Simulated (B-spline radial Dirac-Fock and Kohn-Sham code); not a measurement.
**Form factor and incoherent scattering function of Cf⁸⁺**

System: Cf⁸⁺, [Rn] 5f4.

Method: Dirac-Fock densities. Computed with a radial finite-basis atomic code. f₀ is the Fourier transform of the spherical electron density, S the Waller-Hartree incoherent function, and s = sin θ/λ. The electron scattering factor follows from the Mott-Bethe formula f_e = 0.023934 Å⁻¹·(Z − f₀)/s².

```tsv
s (Å⁻¹)	f₀	S	f_e (Å)
0	90.000	0.000	–
0.05	89.365	0.608	82.664
0.1	87.536	2.267	25.044
0.15	84.716	4.591	14.130
0.2	81.194	7.187	10.056
0.25	77.280	9.811	7.935
0.3	73.250	12.370	6.582
0.35	69.317	14.843	5.604
0.4	65.613	17.209	4.845
0.45	62.199	19.439	4.231
0.5	59.085	21.514	3.726
0.6	53.656	25.265	2.948
0.7	49.053	28.695	2.391
0.8	45.053	31.942	1.980
0.9	41.531	35.004	1.669
1	38.415	37.863	1.426
1.1	35.650	40.512	1.233
1.2	33.175	42.944	1.077
1.4	28.894	47.134	0.844
1.6	25.274	50.555	0.680
1.8	22.205	53.486	0.560
2	19.673	56.133	0.469
2.5	15.462	61.982	0.316
3	13.170	66.854	0.226
3.5	11.493	70.664	0.169
4	9.922	73.540	0.132
5	7.263	77.547	0.087
6	5.674	80.308	0.061
```

f₀ starts at the number of electrons, 90, and has fallen to half at s ≈ 0.80 Å⁻¹. The sum of ⟨r²⟩ over the electrons is 34.79 bohr². For an ion f_e diverges as s goes to zero, because of the net charge.
